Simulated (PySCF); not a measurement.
**Heteronuclear NMR**

Geometry:
| atom | x (Å) | y (Å) | z (Å) |
| --- | --- | --- | --- |
| C1 | -1.874 | 1.215 | -0.612 |
| O2 | -1.185 | 0.085 | -1.113 |
| C3 | -0.218 | -0.452 | -0.278 |
| C4 | -0.676 | -0.907 | 1.087 |
| C5 | 0.873 | -1.172 | -0.977 |
| C6 | 1.183 | 0.208 | -0.421 |
| C7 | 2.045 | 0.325 | 0.738 |
| O8 | 2.335 | -0.495 | 1.550 |
| Cl9 | 2.690 | 1.980 | 0.904 |
| H10 | -2.570 | 0.941 | 0.186 |
| H11 | -2.435 | 1.617 | -1.453 |
| H12 | -1.176 | 1.973 | -0.242 |
| H13 | -1.522 | -1.582 | 0.969 |
| H14 | 0.127 | -1.428 | 1.596 |
| H15 | -0.984 | -0.063 | 1.702 |
| H16 | 0.821 | -1.256 | -2.051 |
| H17 | 1.330 | -2.008 | -0.471 |
| H18 | 1.227 | 1.026 | -1.126 |

All values are calculated (PySCF 2.14.0 with density-fitted response routines): structure optimised with GFN2-xTB, GIAO PBE0/pcSseg-1 shieldings. Non-relativistic, one conformer, in vacuum, equivalent nuclei averaged.

Q: Where does 17O resonate?

A: 
```json
{"atoms": "O8", "environment": "carbonyl oxygen", "σ (ppm)": "-209.4", "δ (ppm)": "457.5"}
{"atoms": "O2", "environment": "ether oxygen", "σ (ppm)": "272.6", "δ (ppm)": "18.4"}
```

Shieldings were converted by a linear fit to measured shifts: 17O: δ = 266.70 − 0.911σ (rms 10.7 ppm, 155 shifts, 12.2 ppm with the 3 outliers that the fit left out vs liquid water, solution or neat liquid). Occasional misses reach two or three times the rms, and more in compound classes unlike the fitted ones.

On a 400 MHz spectrometer 17O resonates near 54.2 MHz, so 1 ppm is 54.2 Hz.

The PBE0/pcSseg-1 NMR shielding run behind this (18 atoms in its input) took 61 s on one thread of Arm Neoverse N1, with a peak memory of 0.93 GiB. The host was shared with other jobs.
